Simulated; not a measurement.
A set of 12 reactions (ligand exchange), with CCSD(T)/CBS values in kJ/mol:

```json
{"reaction": "`OC[SiH](O)[SiH3]` + `BO` → `BO[SiH](O)[SiH3]` + CH₃OH", "ΔE": "-117.2"}
{"reaction": "`[NH2][Ge][SH]` + CH₃OH → `C[O][Ge][SH]` + NH₃", "ΔE": "-13.7"}
{"reaction": "`O[SiH2]C[TeH]` + H–F → `F[SiH2]C[TeH]` + H₂O", "ΔE": "-37.9"}
{"reaction": "`[SiH3][SiH2]CC=S` + `CC(C)S` → `CC(C)S[SiH3]` + `[SiH3]CC=S`", "ΔE": "-51.2"}
{"reaction": "`CC[SiH2]S` + `O[SiH2][SiH3]` → `[SiH3][SiH2]O[SiH2]S` + `CC`", "ΔE": "-125.0"}
{"reaction": "`[SiH3][SiH2]CC=S` + `OCF` → `FCO[SiH2][SiH3]` + `CC=S`", "ΔE": "-70.0"}
{"reaction": "`C[NH][GaH][CH2]F` + H–F → `F[CH2][GaH][F]` + CH₃NH₂", "ΔE": "-37.4"}
{"reaction": "`[OH][Sn][Cl]` + CH₃OH → `C[O][Sn][OH]` + HCl", "ΔE": "60.6"}
{"reaction": "`[SiH3][NH][SbH2]` + NH₃ → `[NH2][SbH2]` + `N[SiH3]`", "ΔE": "17.5"}
{"reaction": "`NB[SiH2]O` + NH₃ → `NBN` + `O[SiH3]`", "ΔE": "-111.4"}
{"reaction": "`CN([SiH2]O)[SiH2]Cl` + `CO[SiH2]N` → `CO[SiH2]N[SiH2]Cl` + `CN[SiH2]O`", "ΔE": "-6.2"}
{"reaction": "`[OH][Al]1[CH2][GaH]1` + H–F → `[F][Al]1[CH2][GaH]1` + H₂O", "ΔE": "-48.7"}
```

Computed with an electronic-structure code on PBE0-D4/def2-TZVP structures; ΔE is electronic, products minus reactants. CCSD(T)/CBS is the MP2 limit (def2-TZVPP, def2-QZVPP) plus CCSD(T) − MP2 in def2-TZVPP, frozen cores. This one scheme is used for every species. Functionals use def2-TZVPP. B3LYP here is the variant with VWN-RPA as its local correlation; programs differ in this. Elements past krypton have def2 core potentials. For Ga, Ge, Sb, Sn, Te outer-core shells are correlated without core-valence functions, which leaves a few kJ/mol of doubt a bond. Scalar relativity is left out up to krypton. Each species was taken in one conformer, which may not be the lowest.

(1) Give the mean, mean absolute and largest difference (level minus CCSD(T)/CBS, kJ/mol) for: r2SCAN-D4, ωB97X-V, ωB97M-V, B2PLYP, PBE, r2SCAN, B3LYP, HF/def2-TZVPP, SCS-MP2/def2-TZVPP, HF/def2-QZVPP, MP2/def2-QZVPP, SCS-MP2/def2-QZVPP, MP2/CBS(def2), CCSD/CBS(def2). (Estimate.)

The largest T1 diagnostic in the set is 0.017, for `C[O][Sn][OH]` (customary mark 0.02).

CCSD(T)/CBS is a level of theory with its own doubt, and the functionals carry their triple-zeta basis error, so these figures describe this set and don't rank the functionals.

Results:

(1) The calculation gave: 
```
             level   mean  mean absolute  largest
         r2SCAN-D4   -0.9            3.4    -14.8
           ωB97X-V   -2.0            3.1    -16.8
           ωB97M-V   -1.9            3.1    -14.6
            B2PLYP   -4.1            4.4    -16.1
               PBE    2.9            8.0     19.9
            r2SCAN   -1.3            3.7    -16.7
             B3LYP   -4.8            6.3    -23.6
     HF/def2-TZVPP  -11.2           15.7    -35.6
SCS-MP2/def2-TZVPP   -3.4            3.6     -8.7
     HF/def2-QZVPP  -12.1           16.5    -37.3
    MP2/def2-QZVPP   -0.8            2.6     -8.2
SCS-MP2/def2-QZVPP   -3.4            3.5     -8.1
     MP2/CBS(def2)   -0.3            2.8     -8.8
    CCSD/CBS(def2)   -1.4            2.4     -4.3
```

Wall times of runs on species here (2 to 15 atoms): PBE0-D4/def2-TZVPP single point (40 runs), 0.15 to 6.5 s each on 2 to 4 threads, plus one NVIDIA H100 GPU for 3 of the runs; B97M-V/def2-TZVPP single point (29 runs), 0.45 to 15 s each on 2 to 4 threads; wB97M-V/def2-TZVPP single point (40 runs), 0.55 to 22 s each on 2 to 4 threads, plus one NVIDIA H100 GPU for 3 of the runs; CCSD(T)/def2-TZVPP single point (40 runs), 0.25 s to 16 min each on 2 to 4 threads, plus one NVIDIA H100 GPU for 6 of the runs; PBE0-D4/def2-TZVP relaxation (40 runs), 0.65 s to 2.1 min each on 2 to 4 threads, plus one NVIDIA H100 GPU for 4 of the runs; PBE0-D4/def2-TZVP vibrational analysis (29 runs), 0.8 s to 5.5 min each on 2 to 4 threads. They ran on various AMD EPYC, Arm Neoverse and Intel Xeon processors (where recorded). Some hosts and some GPUs were shared, and the program was a development build.
